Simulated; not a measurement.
A set of 12 reactions (hydrogen abstraction), with CCSD(T)/CBS values in kJ/mol:

```json
{"reaction": "`C[O][GeH2][OH]` + `[CH3]`• → `C[O][GeH][OH]`• + CH₄", "ΔE": "-95.5"}
{"reaction": "`CB(O)F` + `F[C](F)F`• → `CB([O])F`• + `FC(F)F`", "ΔE": "40.9"}
{"reaction": "`[OH][InH][Br]` + H• → `[OH][In][Br]`• + H₂", "ΔE": "-160.2"}
{"reaction": "`F[SiH2]Cl` + `[CH3]`• → `F[SiH]Cl`• + CH₄", "ΔE": "-53.9"}
{"reaction": "`[OH][SnH3]` + `[CH3]`• → `[OH][SnH2]`• + CH₄", "ΔE": "-136.3"}
{"reaction": "`[OH][InH][Br]` + `[OH]`• → `[OH][In][Br]`• + H₂O", "ΔE": "-229.1"}
{"reaction": "`[BH]` + Cl• → B• + HCl", "ΔE": "-94.8"}
{"reaction": "`[CH3][GeH2][C]#N` + `[CH3]`• → `[CH3][GeH][C]#N`• + CH₄", "ΔE": "-89.1"}
{"reaction": "`NBF` + F• → `N[B]F`• + H–F", "ΔE": "-118.6"}
{"reaction": "`N[SiH](Cl)Br` + `[CH3]`• → `N[Si](Cl)Br`• + CH₄", "ΔE": "-66.3"}
{"reaction": "`[GeH3][I]` + F• → `[GeH2][I]`• + H–F", "ΔE": "-224.8"}
{"reaction": "`N[SiH](Cl)Br` + Cl• → `N[Si](Cl)Br`• + HCl", "ΔE": "-44.6"}
```

Isolated molecules relaxed with PBE0-D4/def2-TZVP; ΔE leaves out vibrations. CCSD(T)/CBS adds triple-zeta CCSD(T) − MP2 to the extrapolated MP2 energy (def2 sets, frozen cores). Small cases extrapolate CCSD(T) itself. DFT in def2-TZVPP. B3LYP here is the variant with VWN-RPA as its local correlation; programs differ in this. HSE06 is defined as in plane-wave codes. No spin–orbit coupling; open shells (•) take unrestricted orbitals. Spin–orbit coupling would lower the free atoms: a little for B, Cl, F. def2 core potentials past Kr. For Br, Ge, I, In, Sn outer-core shells are correlated without core-valence functions, so the limit isn't a true one: a few kJ/mol of doubt a bond, and 10 to 20 or more in all where bonds break to atoms. Scalar relativity is left out up to krypton. Each species was taken in one conformer, which may not be the lowest.

Task: Give the mean, mean absolute and largest difference (level minus CCSD(T)/CBS, kJ/mol) for: revPBE-D4, BLYP-D4, r2SCAN-D4, B3LYP-D4, r2SCANh-D4, HSE06-D4, B2PLYP, PBE-QIDH, revPBE, BHLYP, CCSD(T)/def2-SVP, MP2/def2-TZVPP, MP2/def2-QZVPP, SCS-MP2/def2-QZVPP. (Estimate.)

Result: Computed: 
```csv
level,mean,mean absolute,largest
revPBE-D4,-17.4,17.4,-27.9
BLYP-D4,-17.3,18.3,-36.4
r2SCAN-D4,-7.8,7.8,-21.7
B3LYP-D4,-7.5,10.1,-25.5
r2SCANh-D4,-4.3,6.2,-17.0
HSE06-D4,-7.4,8.2,-16.3
B2PLYP,-3.5,5.9,-12.8
PBE-QIDH,0.7,5.6,11.5
revPBE,-17.9,17.9,-28.3
BHLYP,9.0,13.7,40.9
CCSD(T)/def2-SVP,10.9,14.2,41.3
MP2/def2-TZVPP,-3.7,9.6,21.8
MP2/def2-QZVPP,-6.0,12.3,25.0
SCS-MP2/def2-QZVPP,1.6,3.0,8.8
```

The largest T1 diagnostic in the set is 0.018, for `CB([O])F`• (customary mark 0.045).

CCSD(T)/CBS is a level of theory with its own doubt, and the functionals carry their triple-zeta basis error, so these figures describe this set and don't rank the functionals.

Wall-clock times of runs on species here (2 to 10 atoms): BLYP-D4/def2-TZVPP single point (28 runs), 0.1 to 4.7 s each on 2 to 4 threads; PBE0-D4/def2-TZVPP single point (28 runs), 0.05 to 6 s each on 2 to 4 threads; B3LYP-D4/def2-TZVPP single point (28 runs), 0.1 to 8.1 s each on 2 to 4 threads; HSE06-D4/def2-TZVPP single point (9 runs), 0.45 to 6 s each on 2 to 4 threads; CCSD(T)/def2-TZVPP single point (28 runs), 0.1 s to 3.2 min each on 2 to 4 threads, plus one NVIDIA H100 GPU for 3 of the runs; PBE0-D4/def2-TZVP vibrational analysis (28 runs), 0.15 s to 4.5 min each on 2 to 4 threads. They ran on various AMD EPYC, Arm Neoverse and Intel Xeon processors (where recorded). Some hosts and some GPUs were shared, so the times are rough. The program was a development build.
